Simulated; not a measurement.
The numbers below are computed, except where a source is named.
Species: the fermium ion Fm8+. Configuration: [Rn] 5f6 (the NIST ground configuration).

Level of theory: scalar-relativistic Kohn-Sham, PBEsol, spin-unpolarised, spherical densities, finite nucleus; Fermi nuclear charge, rms radius 5.89 fm (estimated from 0.836 A^(1/3) + 0.57 fm) (a radial shooting solver on a logarithmic mesh with Libxc functionals).

Energy parts (hartree):
total: -34668.2888
kinetic: 42357.5299
electron-nucleus: -88782.3984
Hartree: 12293.4319
exchange-correlation: -536.8522

Orbitals (lengths in bohr, moments of r in powers of bohr; <r^-3> diverges for s and p1/2; r(90%) holds 90 % of the orbital's charge):
orbital  occ.  eigenvalue (hartree)      <r>  <r^-3>  r(90%)
1s          2             -5242.304  0.01200       -  0.0225
2s          2             -1017.122  0.05033       -  0.0790
2p          6             -818.7916  0.04812   68290  0.0789
3s          2             -267.2609   0.1302       -   0.192
3p          6             -213.2363   0.1364   17120   0.204
3d         10             -172.2059   0.1247    1750   0.193
4s          2             -74.93787   0.2794       -   0.399
4p          6             -57.34189   0.3047    4709   0.439
4d         10             -41.71235   0.3148   445.9   0.464
4f         14             -25.91478   0.3043   103.0   0.467
5s          2             -21.02013   0.5646       -   0.794
5p          6             -15.32060   0.6379    1240   0.904
5d         10              -9.88424   0.7273   101.3    1.05
6s          2              -6.52249    1.156       -    1.62
6p          6              -4.91020    1.359   273.4    1.91
5f          6              -4.76913   0.9190   15.43    1.39
6d          0              -3.35716    1.683   18.95    2.38
7s          0              -2.93176    2.208       -    3.05

The highest occupied level is 5f at -129.77 eV. The density falls to 0.001 e/bohr^3 at r = 2.77 bohr. The electron density at the nucleus is 1.366e+07 e/bohr^3 (large components only). Summed over all electrons, <r^2> = 34.40 bohr^2, which gives a Langevin (diamagnetic) susceptibility term of -27.2 x 10^-6 cm^3/mol.

Cost: the calculation behind this needed 0.22 s on one thread (processor not recorded).
